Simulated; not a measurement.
Reactions of `F[CH2][GaH][F]`.

Gas-phase electronic energies from the program, PBE0-D4/def2-TZVP geometries. CBS: MP2 limit from def2 TZ/QZ plus the TZ coupled-cluster correction, frozen cores. This one scheme is used for every species. For Br, Ga outer-core shells are correlated without core-valence functions, which leaves a few kJ/mol of doubt a bond. Scalar relativity is left out up to krypton. Each species was taken in one conformer, which may not be the lowest.

Order these by ΔE at CCSD(T)/CBS, lowest first. (Estimate.)
A. `F[CH2][GaH][F]` + HBr → `[F][GaH][Br]` + `CF`
B. `F[CH2][GaH][F]` + `CC(C)N` → `CC(C)[NH][GaH][F]` + `CF`
C. `F[CH2][GaH][F]` + `C[SiH](O)S` → `F[CH2][GaH][SH]` + `C[SiH](O)F`
D. `F[CH2][GaH][F]` + `C=O` → `O=[CH][GaH][F]` + `CF`
E. `F[CH2][GaH][F]` + `CC(C)[NH][AlH2]` → `CC(C)[NH][GaH][F]` + `F[CH2][AlH2]`
F. `F[CH2][GaH][F]` + H₂S → `[F][GaH][SH]` + `CF`
G. `F[CH2][GaH][F]` + `O[SiH2]F` → `FCO[SiH2]F` + `[F][GaH2]`

A (-155.4 kJ/mol), F (-121.7 kJ/mol), C (-96.2 kJ/mol), B (-80.1 kJ/mol), D (-0.6 kJ/mol), G (+31.8 kJ/mol), E (+45.8 kJ/mol).

Largest T1 diagnostic: 0.016, for `O=[CH][GaH][F]`.

Wall-clock times of runs on species here: PBE0-D4/def2-TZVP vibrational analysis (16 runs), 2.9 s to 4.3 min each. They ran on 2 to 4 threads of various AMD EPYC and Arm Neoverse processors (where recorded). Some shared hosts; development build.
